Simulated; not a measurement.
Species: Sg. Configuration: [Rn] 5f14 6d4 7s2. Calculated with a radial shooting solver on a logarithmic mesh with Libxc functionals: scalar-relativistic Kohn-Sham, HCTH/407, spin-polarised, spherical densities, point nucleus; open shells are filled with parallel spins first (spin-orbit coupling, left out, can overturn this in heavy ions).

Local quantities along the radius. ELF = 1/(1 + alpha^2) is the electron localisation function; alpha = (tau - tau_W)/tau_unif compares the Pauli kinetic energy density with that of the uniform gas (summed over spins). tau is taken from the large components.

| r (bohr) | ELF | alpha |
|---|---|---|
| 0.0004731 | 1.000 | 0.01128 |
| 0.0005596 | 1.000 | 0.01239 |
| 0.0006567 | 1.000 | 0.01362 |
| 0.0007769 | 1.000 | 0.01516 |
| 0.000919 | 1.000 | 0.01704 |
| 0.001087 | 1.000 | 0.01934 |
| 0.001276 | 1.000 | 0.02207 |
| 0.001509 | 0.999 | 0.02571 |
| 0.001785 | 0.999 | 0.03044 |
| 0.002112 | 0.999 | 0.03673 |
| 0.002478 | 0.998 | 0.04482 |
| 0.002932 | 0.997 | 0.05663 |
| 0.003468 | 0.995 | 0.07361 |
| 0.00407 | 0.991 | 0.09735 |
| 0.004814 | 0.982 | 0.1351 |
| 0.005695 | 0.964 | 0.1946 |
| 0.006736 | 0.922 | 0.2904 |
| 0.007905 | 0.841 | 0.4355 |
| 0.009352 | 0.691 | 0.6690 |
| 0.01106 | 0.507 | 0.9858 |
| 0.01309 | 0.373 | 1.297 |
| 0.01536 | 0.333 | 1.415 |
| 0.01817 | 0.388 | 1.256 |
| 0.02149 | 0.522 | 0.9574 |
| 0.02542 | 0.663 | 0.7127 |
| 0.02983 | 0.741 | 0.5917 |
| 0.03529 | 0.743 | 0.5876 |
| 0.04174 | 0.651 | 0.7315 |
| 0.04899 | 0.485 | 1.031 |
| 0.05795 | 0.356 | 1.345 |
| 0.06855 | 0.392 | 1.246 |
| 0.08109 | 0.558 | 0.8894 |
| 0.09516 | 0.682 | 0.6830 |
| 0.1126 | 0.673 | 0.6972 |
| 0.1332 | 0.500 | 1.000 |
| 0.1575 | 0.335 | 1.407 |
| 0.1848 | 0.409 | 1.201 |
| 0.2187 | 0.623 | 0.7773 |
| 0.2587 | 0.708 | 0.6425 |
| 0.3035 | 0.617 | 0.7877 |
| 0.3591 | 0.371 | 1.303 |
| 0.4248 | 0.307 | 1.503 |
| 0.5025 | 0.523 | 0.9555 |
| 0.5897 | 0.643 | 0.7456 |
| 0.6975 | 0.599 | 0.8190 |
| 0.8251 | 0.502 | 0.9955 |
| 0.9761 | 0.462 | 1.079 |
| 1.145 | 0.486 | 1.029 |
| 1.355 | 0.504 | 0.9913 |
| 1.603 | 0.465 | 1.074 |
| 1.896 | 0.399 | 1.226 |
| 2.225 | 0.378 | 1.283 |
| 2.632 | 0.415 | 1.188 |
| 3.114 | 0.453 | 1.099 |
| 3.654 | 0.423 | 1.168 |
| 4.322 | 0.316 | 1.473 |
| 5.113 | 0.182 | 2.118 |
| 6.048 | 0.074 | 3.542 |
| 7.098 | 0.019 | 7.230 |
| 8.396 | 0.003 | 19.49 |
| 9.932 | 0.000 | 65.44 |

On this mesh the ELF has minima near r = 0.015, 0.058, 0.16, 0.42, 2.2 bohr, which separate the shells, and maxima near 0.035 (0.74), 0.095 (0.68), 0.26 (0.71), 0.59 (0.64), 1.4 (0.50), 3.1 (0.45).

The run behind this took 0.46 s of wall time on one thread (processor not recorded).
